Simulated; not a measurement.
Consider the formal exchange of groups at a Ge–C bond: `F[SiH2][CH2][GeH3]` + `[SiH3][GeH3]` → `[GeH3][SiH2][GeH3]` + `C[SiH2]F`.

Program: an electronic-structure code. Geometries: PBE0-D4/def2-TZVP. ΔE: electronic, gas phase. CCSD(T)/CBS is the MP2 limit (def2-TZVPP, def2-QZVPP) plus CCSD(T) − MP2 in def2-TZVPP, frozen cores. DFT in def2-TZVPP. For Ge outer-core shells are correlated without core-valence functions, which leaves a few kJ/mol of doubt a bond. Scalar relativity is left out up to krypton. Each species was taken in one conformer, which may not be the lowest.

```csv
level,ΔE (eV)
PBE-D4,-0.44
revPBE-D4,-0.42
PBE0-D4,-0.42
PBE-QIDH,-0.35
LC-ωPBE,-0.36
RPA@PBE/def2-TZVPP,-0.27
HF/def2-SVP,-0.29
MP2/CBS(def2),-0.29
```

(1) What does CCSD(T)/CBS give? (Best estimate.)

Largest T1 diagnostic among the species: 0.012.

Results:

(1) The calculation gave: -0.32 eV. The listed levels differ from it by -0.12, -0.10, -0.10, -0.03, -0.04, 0.05, 0.03, 0.03 eV.

Leaving LDA and LC-ωPBE aside and taking each functional with its dispersion term where it has one, the values, not all of them listed here, spread over 0.12 eV, from PBE-D4 to ωB97M-V. From BLYP to BHLYP (50 % exact exchange), in def2-TZVPP and without D4, ΔE moves by +0.06 eV.

CCSD(T)/CBS has its own doubt, a few kJ/mol and more with outer-core shells, so smaller differences from it don't rank the levels.

Wall-clock times of runs on species here (8 to 11 atoms): revPBE-D4/def2-TZVPP single point (4 runs), 0.65 to 1.9 s each; PBE0-D4/def2-TZVP vibrational analysis (4 runs), 26 s to 2.2 min each. They ran on 2 to 4 threads of AMD EPYC 7R13 or Intel Xeon Platinum 8488C (where recorded). Some hosts were shared, and the program was a development build.
